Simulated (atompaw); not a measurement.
Scattering properties, PAW (atompaw) potential for Al (Z = 13)

| Property | Result |
| --- | --- |
| Element | Al |
| Generator | atompaw 4.2.0.5 |
| Type | PAW |
| Functional | LDA (PW92) |
| Relativity | scalar-relativistic |
| Frozen core | [He] |
| Valence charge | 11 |
| Reference configuration | 2s2 2p6 3s1 3p0 (charge +2) |
| Partial waves | 2s (bound): rc 0.90 bohr; 3s (bound): rc 1.15 bohr; 2p (bound): rc 0.80 bohr; 3p (bound, empty): rc 1.15 bohr |
| Local potential | troulliermartins scheme with l = 2 at 0.5 Ry, radius 0.75 bohr |
| Core correction | smooth core density matched at 0.90 bohr |
| Augmentation charge | besselshape compensation charge, radius 0.90 bohr; PAW radius 1.15 bohr; waves and projectors: custom polynom vanderbiltortho |

The phase is arctan(r·u′/u) with u = r·R(r), unwrapped; energies in Ry, scanned from -11 to 5 Ry. A pole is an energy at which the radial function vanishes at the test radius. The pseudo phase is shifted by a multiple of π to meet the all-electron one at the reference energy, and phase errors are pseudo minus all-electron; the curves can meet again beyond the range given. Levels narrower than the energy grid can be missing from the lists of poles.

```json
{"channel": "s", "radius (bohr)": "1.15", "reference energy (Ry)": "-1.76", "poles, all-electron": "-8.19", "poles, pseudo": "-8.19", "unbroken range about the reference energy with phases within 0.05 rad": "below 4.5", "phase error 1 Ry above the reference energy (rad)": "-0.000"}
{"channel": "p", "radius (bohr)": "1.15", "reference energy (Ry)": "-1.28", "poles, all-electron": "-5.53", "poles, pseudo": "-5.54", "unbroken range about the reference energy with phases within 0.05 rad": "the whole range", "phase error 1 Ry above the reference energy (rad)": "-0.000"}
```

Phases in the s channel:

```csv
E (Ry),all-electron,pseudo
-11.00,0.734,0.733
-10.52,0.300,0.298
-10.04,-0.505,-0.505
-9.56,-1.099,-1.099
-9.08,-1.366,-1.366
-8.60,-1.500,-1.500
-8.12,-1.581,-1.581
-7.64,-1.636,-1.636
-7.16,-1.676,-1.677
-6.68,-1.709,-1.709
-6.20,-1.736,-1.736
-5.72,-1.760,-1.760
-5.24,-1.782,-1.782
-4.76,-1.803,-1.803
-4.28,-1.823,-1.823
-3.80,-1.843,-1.844
-3.32,-1.864,-1.864
-2.84,-1.886,-1.886
-2.36,-1.909,-1.909
-1.88,-1.934,-1.934
-1.40,-1.961,-1.961
-0.92,-1.991,-1.991
-0.44,-2.025,-2.025
0.04,-2.063,-2.064
0.52,-2.108,-2.109
1.00,-2.161,-2.162
1.48,-2.223,-2.226
1.96,-2.299,-2.304
2.44,-2.392,-2.400
2.92,-2.506,-2.519
3.40,-2.647,-2.668
3.88,-2.817,-2.849
4.36,-3.015,-3.059
4.84,-3.230,-3.287
```

Run time: the atompaw run behind this took 0.53 s (wall time) on one thread (processor not recorded).
